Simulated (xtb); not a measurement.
C4H12O4Ta (SMILES C[O][Ta]([O]C)([O]C)[O]C), doublet, geometry from GFN2-xTB (such geometries of metal compounds can be far from the true shape) (the multiplicity is a formal guess). Base run: xtb 6.7.1 with GFN2-xTB.

Geometry (Å):
```xyz
21

Ta     0.0000     0.0000     0.0000
O     -0.6781     1.0733     1.3426
C     -1.1556     1.0954     2.6426
H     -0.5610     1.7885     3.2511
H     -2.2007     1.4297     2.6581
H     -1.0931     0.0891     3.0794
O      0.5945    -1.0876    -1.3704
C      1.0011    -1.1217    -2.6941
H      1.0027    -0.1045    -3.1095
H      2.0125    -1.5411    -2.7673
H      0.3219    -1.7500    -3.2843
O     -0.0790    -1.4619     1.1274
C      0.1572    -2.8224     1.2361
H      0.5090    -3.2175     0.2730
H      0.9174    -3.0162     2.0034
H     -0.7650    -3.3435     1.5227
O      0.1625     1.4761    -1.0995
C     -0.0027     2.8487    -1.1846
H     -0.4186     3.2329    -0.2429
H      0.9613     3.3364    -1.3772
H     -0.6864     3.0961    -2.0065
```
Charge 0, spin multiplicity 2.
All else is at xtb's defaults.
Base energy -32.94594 Eh.

The base run was repeated with changes; each row names its change, and settings that it needs were set with it.

```csv
change,ΔE vs base (kcal/mol),G_solv (kcal/mol),SCF cycles
base,0.000,-,13
acc = 1000,0.002,-,8
file = coord,0.000,-,13
gbsa = water,-5.93,-6.80,13
acc = 0.0001,0.000,-,18
acc = 0.1,0.000,-,14
alpb = dmso,-10.54,-10.74,13
```

ALPB and GBSA are two models with their own fitted parameters for each solvent, which aren't always the measured dielectric constant.
